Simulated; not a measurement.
**Nudged elastic band run: AlCl2FH2**

input.yaml

```yaml
crystal:
  periodic: [false, false, false]
  atoms:
    - { symbol: Al, position_ang: [0.010939, 0.010523, 0.061916] }
    - { symbol: H, position_ang: [0.010542, 0.510918, 1.58403] }
    - { symbol: Cl, position_ang: [1.820134, 0.107536, -1.034936] }
    - { symbol: Cl, position_ang: [-1.812727, 0.042649, -1.014616] }
    - { symbol: F, position_ang: [0.048735, -1.897192, 0.770094] }
    - { symbol: H, position_ang: [0.050176, -1.672934, 1.705512] }
basis:
  gaussian: { orbitals: "6-31G*" }
hamiltonian:
  xc: pbe
  dispersion: d4
neb:
  order_check: false
  images: 9
  f_tol: 0.05
  max_iterations: 60
  final_atoms:
    - { symbol: Al, position_ang: [0.02164073, -0.71164963, -0.32513813] }
    - { symbol: H, position_ang: [0.01704782, 0.19610385, 1.81492441] }
    - { symbol: Cl, position_ang: [1.81576068, 0.25614513, -0.80719662] }
    - { symbol: Cl, position_ang: [-1.81101019, 0.1918187, -0.78668436] }
    - { symbol: F, position_ang: [0.05257556, -2.28904828, 0.19232886] }
    - { symbol: H, position_ang: [0.0317844, -0.54186976, 1.98376584] }
  initial_path:
    images:
      - { positions_ang: [[0.010939, 0.010523, 0.061916], [0.010542, 0.510918, 1.58403], [1.820134, 0.107536, -1.034936], [-1.812727, 0.042649, -1.014616], [0.048735, -1.897192, 0.770094], [0.050176, -1.672934, 1.705512]] }
      - { positions_ang: [[0.00835421, 0.00929421, 0.05080078], [0.00861081, 0.40464665, 1.6504593], [1.8416128, 0.0909816, -1.05022703], [-1.83715157, 0.03671318, -1.03284045], [0.05656446, -1.89574406, 0.73790363], [0.04980829, -1.54439157, 1.71590377]] }
      - { positions_ang: [[0.00576942, 0.00806542, 0.03968556], [0.00667962, 0.29837529, 1.7168886], [1.8630916, 0.0744272, -1.06551806], [-1.86157614, 0.03077736, -1.05106491], [0.06439391, -1.89429613, 0.70571326], [0.04944059, -1.41584914, 1.72629554]] }
      - { positions_ang: [[0.00318464, 0.00683663, 0.02857034], [0.00474842, 0.19210394, 1.7833179], [1.8845704, 0.05787279, -1.08080909], [-1.88600071, 0.02484154, -1.06928936], [0.07222337, -1.89284819, 0.6735229], [0.04907288, -1.28730672, 1.73668731]] }
      - { positions_ang: [[0.00059985, 0.00560784, 0.01745512], [0.00281723, 0.08583259, 1.8497472], [1.9060492, 0.04131839, -1.09610012], [-1.91042528, 0.01890572, -1.08751381], [0.08005283, -1.89140026, 0.64133253], [0.04870518, -1.15876429, 1.74707908]] }
      - { positions_ang: [[-0.00198494, 0.00437906, 0.0063399], [0.00088604, -0.02043877, 1.9161765], [1.927528, 0.02476399, -1.11139115], [-1.93484986, 0.0129699, -1.10573827], [0.08788228, -1.88995232, 0.60914216], [0.04833747, -1.03022186, 1.75747086]] }
      - { positions_ang: [[0.0027402, -0.13882668, -0.0599557], [0.0041184, 0.02286976, 1.89592608], [1.90517454, 0.07104022, -1.05055225], [-1.91008192, 0.04873966, -1.04192748], [0.08082094, -1.96977151, 0.5257795], [0.04502686, -0.93255144, 1.80272985]] }
      - { positions_ang: [[0.00746533, -0.28203242, -0.12625131], [0.00735075, 0.06617828, 1.87567566], [1.88282107, 0.11731644, -0.98971334], [-1.88531399, 0.08450942, -0.9781167], [0.07375959, -2.04959071, 0.44241684], [0.04171624, -0.83488102, 1.84798885]] }
      - { positions_ang: [[0.01219046, -0.42523816, -0.19254692], [0.01058311, 0.1094868, 1.85542524], [1.86046761, 0.16359267, -0.92887443], [-1.86054606, 0.12027918, -0.91430592], [0.06669825, -2.1294099, 0.35905418], [0.03840563, -0.7372106, 1.89324785]] }
      - { positions_ang: [[0.0169156, -0.56844389, -0.25884252], [0.01381546, 0.15279533, 1.83517482], [1.83811414, 0.2098689, -0.86803553], [-1.83577813, 0.15604894, -0.85049514], [0.05963691, -2.20922909, 0.27569152], [0.03509501, -0.63954018, 1.93850684]] }
      - { positions_ang: [[0.02164073, -0.71164963, -0.32513813], [0.01704782, 0.19610385, 1.81492441], [1.81576068, 0.25614513, -0.80719662], [-1.81101019, 0.1918187, -0.78668436], [0.05257556, -2.28904828, 0.19232886], [0.0317844, -0.54186976, 1.98376584]] }
```

Command:

```bash
$ dft run input.yaml --threads 1 --pin off --max-ram 2048MiB --backend cpu --events-out ev --progress --plain --runs-dir out
```

Output, in part (warnings, iteration lines, the closing report on the highest movable image, with atoms numbered from 0):

```
NEB end point (image 0): max|allowed force component| = 4.471e-3 eV/Å (the criterion of neb.relax_end_points is 1.000e-2)
NEB end point (image 10): max|allowed force component| = 7.168e-3 eV/Å (the criterion of neb.relax_end_points is 1.000e-2)
NEB iter   1: max|band force component| = 3.531e0 eV/Å  barrier→ = 0.9120 eV  barrier← = 2.1388 eV  Δτ_max = 0.2000 Å  (269 SCF iters)
NEB iter   2: max|band force component| = 2.294e0 eV/Å  barrier→ = 0.1550 eV  barrier← = 1.3819 eV  Δτ_max = 0.2000 Å  (269 SCF iters)
NEB iter   3: max|band force component| = 1.166e0 eV/Å  barrier→ = 0.1593 eV  barrier← = 1.3861 eV  Δτ_max = 0.2000 Å  (242 SCF iters)
NEB iter   4: max|band force component| = 6.703e0 eV/Å  barrier→ = 0.7459 eV  barrier← = 1.9727 eV  Δτ_max = 0.0994 Å  (250 SCF iters)
NEB iter   5: max|band force component| = 2.442e0 eV/Å  barrier→ = 0.2026 eV  barrier← = 1.4294 eV  Δτ_max = 0.2000 Å  (237 SCF iters)
NEB iter   6: max|band force component| = 1.650e0 eV/Å  barrier→ = 0.1998 eV  barrier← = 1.4267 eV  Δτ_max = 0.1950 Å  (250 SCF iters)
NEB iter   7: max|band force component| = 1.070e0 eV/Å  barrier→ = 0.1566 eV  barrier← = 1.3835 eV  Δτ_max = 0.0916 Å  (244 SCF iters)
NEB iter   8: max|band force component| = 9.672e-1 eV/Å  barrier→ = 0.0789 eV  barrier← = 1.3057 eV  Δτ_max = 0.0666 Å  (227 SCF iters)
NEB iter   9: max|band force component| = 5.259e-1 eV/Å  barrier→ = 0.0425 eV  barrier← = 1.2693 eV  Δτ_max = 0.0613 Å  (229 SCF iters)
NEB iter  10: max|band force component| = 1.882e-1 eV/Å  barrier→ = 0.0409 eV  barrier← = 1.2677 eV  CI = image 3  Δτ_max = 0.0209 Å  (228 SCF iters)
NEB iter  11: max|band force component| = 1.060e-1 eV/Å  barrier→ = 0.0407 eV  barrier← = 1.2675 eV  CI = image 3  Δτ_max = 0.0057 Å  (238 SCF iters)
NEB iter  12: max|band force component| = 3.105e-2 eV/Å  barrier→ = 0.0406 eV  barrier← = 1.2675 eV  CI = image 3  Δτ_max = 0.0000 Å  (424 SCF iters)
Total energy: -34377.38338376 eV, -1263.3455375258 hartree
Atom 0 at     0.015554    -0.167879    -0.002398 Å, force     0.005160     0.004445    -0.000318 eV/Å
Atom 1 at     0.022456     0.149171     1.636957 Å, force    -0.000728    -0.004894    -0.004228 eV/Å
Atom 2 at     1.836249     0.148706    -1.007666 Å, force    -0.002291    -0.000643     0.001196 eV/Å
Atom 3 at    -1.822828     0.109213    -0.986217 Å, force    -0.002001     0.000044    -0.000398 eV/Å
Atom 4 at     0.039521    -1.921736     0.827281 Å, force    -0.000153     0.002359     0.003640 eV/Å
Atom 5 at     0.036847    -1.215974     1.604043 Å, force     0.000012    -0.001311     0.000108 eV/Å
Dipole moment:     0.004430    -0.189890     0.485780 e Å
```

The forces met the threshold. A vibrational analysis at the climbing image gives one clearly imaginary mode, 371i cm⁻¹: a first-order saddle point. The orbitals stay closed-shell, which can raise the energy where a bond breaks towards radicals; this wasn't checked here.

Final band (atoms are numbered from 1 in the order of the input):

```csv
image,path coordinate (Å),energy (eV),Al1–H2 (Å),F5–H6 (Å),H2–H6 (Å)
0,0.00,0.000,1.60,0.96,2.19
1,0.21,0.007,1.61,0.97,1.90
2,0.42,0.024,1.63,0.99,1.63
3,0.64,0.041,1.67,1.05,1.37
4,0.84,-0.030,1.73,1.19,1.13
5,1.04,-0.357,1.80,1.38,0.93
6,1.25,-0.764,1.92,1.59,0.81
7,1.45,-1.025,2.06,1.81,0.77
8,1.66,-1.159,2.19,2.03,0.76
9,1.86,-1.214,2.29,2.26,0.76
10,2.06,-1.227,2.32,2.50,0.76
```

Run time: 83 s on 1 thread of AMD EPYC 9R45 96-Core Processor (Zen 5) (shared host), peak memory 0.18 GiB.
